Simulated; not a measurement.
`[AlH2][O]/C=N\[SiH3]` + `[SiH3][AlH][SH]` → `[AlH2][S][AlH][SiH3]` + `O/C=N/[SiH3]`  (ligand exchange at the Al–O bond)

Isolated molecules relaxed with PBE0-D4/def2-TZVP; ΔE leaves out vibrations. CBS: MP2 limit from def2 TZ/QZ plus the TZ coupled-cluster correction, frozen cores. Double bonds are as drawn, so ΔE can hold a change between cis and trans. DFT in def2-TZVPP. B3LYP here is the variant with VWN-RPA as its local correlation; programs differ in this. One conformer a species, not always the lowest. Close contacts that the SMILES don't draw, and that count in the energies: H···Al 2.01 Å in `[AlH2][S][AlH][SiH3]`.

CCSD(T)/CBS gives -11.6 kJ/mol.

(1) Another level gave +0.1 kJ/mol. Which?
A. PBE-D4/def2-TZVPP
B. r2SCAN-D4/def2-TZVPP
C. MP2/def2-TZVPP
D. B3LYP-D4/def2-TZVPP

Largest T1 diagnostic among the species: 0.015.

Answers

(1) D. B3LYP-D4 0.1, r2SCAN-D4 -19.8, PBE-D4 -26.3, MP2/def2-TZVPP -10.7 kJ/mol.

The D4 term adds −7.5 kJ/mol with B3LYP and −3.7 kJ/mol with PBE0; it sums over pairs of atoms, weighted by their polarisabilities, and B3LYP, whose exchange is more repulsive, gets the larger term. In def2-TZVPP, CCSD(T) changes the Hartree–Fock value by −26.8 kJ/mol (the triples alone add −5.7 kJ/mol) and MP2 changes it by −30.6 kJ/mol.

CCSD(T)/CBS has its own doubt, a few kJ/mol and more with outer-core shells, so smaller differences from it don't rank the levels.

Wall-clock times of runs on species here (8 to 11 atoms): PBE-D4/def2-TZVPP single point (4 runs), 2.1 to 6 s each; B3LYP-D4/def2-TZVPP single point (4 runs), 3.6 to 13 s each; PBE0-D4/def2-TZVP relaxation (4 runs), 15 s to 2.3 min each; CCSD(T)/def2-TZVPP single point (4 runs), 26 s to 10 min each. They ran on 2 to 4 threads of various Arm Neoverse processors. The hosts were shared, so the times are rough. The program was a development build.
